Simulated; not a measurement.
CuBr2(NCMe)2 (C₄H₆Br₂CuN₂) was relaxed with PBE-D4 (def2-SVP) in these states: charge +1 triplet, neutral doublet. The geometries follow in no particular order.

A:

```xyz
15

Cu    1.234    0.326   -0.135
Br    2.312    2.349   -0.667
N    -0.205    1.158    1.040
C    -0.703    1.960    1.729
C    -1.267    3.002    2.567
H    -0.606    3.893    2.537
H    -1.352    2.653    3.616
H    -2.273    3.291    2.202
Br    3.180   -0.961    0.175
N     0.181   -1.122   -1.100
C     0.017   -2.113   -1.697
C    -0.110   -3.362   -2.424
H    -0.947   -3.967   -2.021
H     0.832   -3.939   -2.323
H    -0.295   -3.166   -3.499
```

B:

```
atom   x (Å)   y (Å)   z (Å)
 Cu1  -1.534   0.654  -0.472
 Br2  -3.560   1.715   0.373
  N3  -0.696   0.553   1.301
  C4  -0.273   0.531   2.388
  C5   0.247   0.506   3.737
  H6  -0.582   0.636   4.462
  H7   0.978   1.328   3.875
  H8   0.750  -0.462   3.933
 Br9  -2.989   1.092  -2.379
 N10  -0.138  -0.196  -1.561
 C11   0.641  -0.688  -2.277
 C12   1.602  -1.297  -3.169
 H13   2.628  -1.170  -2.770
 H14   1.541  -0.821  -4.169
 H15   1.386  -2.380  -3.273
```

Question: Judge from the bond lengths which geometry belongs to which state (an estimate).

Answer: A is the neutral doublet (Cu1–Br2 2.353 Å, Cu1–Br9 2.354 Å, Cu1–N3 2.036 Å); B is the charge +1 triplet (Cu1–Br2 2.438 Å, Cu1–Br9 2.438 Å, Cu1–N3 1.964 Å).

In the charge 1 triplet, Br2 and Br9 lie 2.88 Å apart (atoms count from 1), so these atoms are partly bonded to each other.

Timing: of two timed runs behind this (PBE-D4/def2-SVP relaxation; inputs of 15 atoms), the shorter took 66 s of wall time and the longer 1.9 min, on 4 threads of Arm Neoverse V2. Launch command: `dft run in.yaml --threads 4 --pin off --events-out ev --progress --plain --max-ram 6963MiB`. The hosts were shared with other jobs. The program was a development build.
